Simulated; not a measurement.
The gradient vanishes at this geometry of [OH2(CH3)]+.

```xyz
7

O     -0.8429     0.0000     0.0015
H     -1.3539     0.0000     0.8346
H     -1.3583     0.0000    -0.8301
C      0.6619     0.0000    -0.0093
H      0.9523     0.0000     1.0446
H      0.9704    -0.9159    -0.5206
H      0.9704     0.9159    -0.5206
```
Charge +1, spin multiplicity 1.

Problem. Minimum or saddle, according to PBE/def2-TZVP, restricted as run?

Solution. First-order saddle, 541i cm⁻¹. Harmonic wavenumbers (cm⁻¹): 541i, 89, 819, 862, 1134, 1223 (the lowest ones). The lowest imaginary mode moves mainly H2, H3. Stepping along it and relaxing lowers the energy by 2.31 kcal/mol: the bonds are kept, in a shape that is pyramidal, angles summing to 336° (that point against this one: sorted bond angles differing by up to 9°; H–C–O–H torsions 58/63/176° against 0/61/119/180°), and the point group is then Cs (minimum).
